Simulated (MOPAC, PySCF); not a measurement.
dimethyldihydropyrene, open cyclophanediene form `Cc1c2cccc1ccc1cccc(cc2)c1C`, neutral singlet in the gas phase. This is the syn form, with the two benzene rings stacked and both methyls on the same side, not the anti form to which the usual trans-dimethyldihydropyrene switch opens.

Cartesian coordinates (Å):
```xyz
34

C      0.1060     1.7904     1.8588
C     -0.3262     1.4489     0.4655
C     -1.6063     0.9112     0.2165
C     -2.1295     0.9708    -1.0787
C     -1.3603     1.4611    -2.1317
C     -0.0077     1.7188    -1.9201
C      0.5333     1.6654    -0.6319
C      2.0035     1.4533    -0.4613
C      2.4822     0.1927    -0.3747
C      1.5290    -0.9567    -0.4518
C      1.2176    -1.5078    -1.6985
C      0.0438    -2.2363    -1.8778
C     -0.9042    -2.2558    -0.8572
C     -0.6106    -1.7109     0.3965
C     -1.7296    -1.2920     1.2953
C     -2.2083    -0.0314     1.2087
C      0.6924    -1.2333     0.6497
C      1.1783    -1.0340     2.0528
H     -0.3898     1.1756     2.6197
H      1.1930     1.7328     1.9921
H     -0.1864     2.8370     2.0505
H     -3.1253     0.5630    -1.2710
H     -1.7794     1.5171    -3.1389
H      0.6560     1.8960    -2.7704
H      2.7049     2.2960    -0.4605
H      3.5646     0.0323    -0.3053
H      1.8704    -1.3019    -2.5507
H     -0.1873    -2.6753    -2.8510
H     -1.9109    -2.6349    -1.0514
H     -2.2051    -2.0016     1.9827
H     -3.0649     0.2619     1.8271
H      1.6417    -1.9800     2.3817
H      0.3661    -0.8147     2.7562
H      1.9490    -0.2574     2.1288
```
Charge 0, spin multiplicity 1.

All levels are single points at this geometry (PBE0-D3(BJ)/def2-SVP); Pople sets use spherical d functions. Orbital energies aren't observables, and empty levels follow the basis.

CAM-B3LYP-D3(BJ)/def2-SVP in PySCF gives gap (eV) = 7.64.

Task: Estimate the gap (eV) from each of these levels: PBE-D3(BJ)/def2-SVP in PySCF; PBE0-D3(BJ)/def2-SVP in PySCF; B3LYP/6-31G* in PySCF; PBE/6-31G* in PySCF; HF/6-31G* in PySCF; HF/STO-3G in PySCF; PM3 in MOPAC; PM6 in MOPAC.

Result: 
| level | gap (eV) |
|---|---|
| PBE-D3(BJ)/def2-SVP in PySCF | 3.62 |
| PBE0-D3(BJ)/def2-SVP in PySCF | 5.39 |
| B3LYP/6-31G* in PySCF | 5.08 |
| PBE/6-31G* in PySCF | 3.65 |
| HF/6-31G* in PySCF | 10.77 |
| HF/STO-3G in PySCF | 12.82 |
| PM3 in MOPAC | 9.05 |
| PM6 in MOPAC | 9.04 |
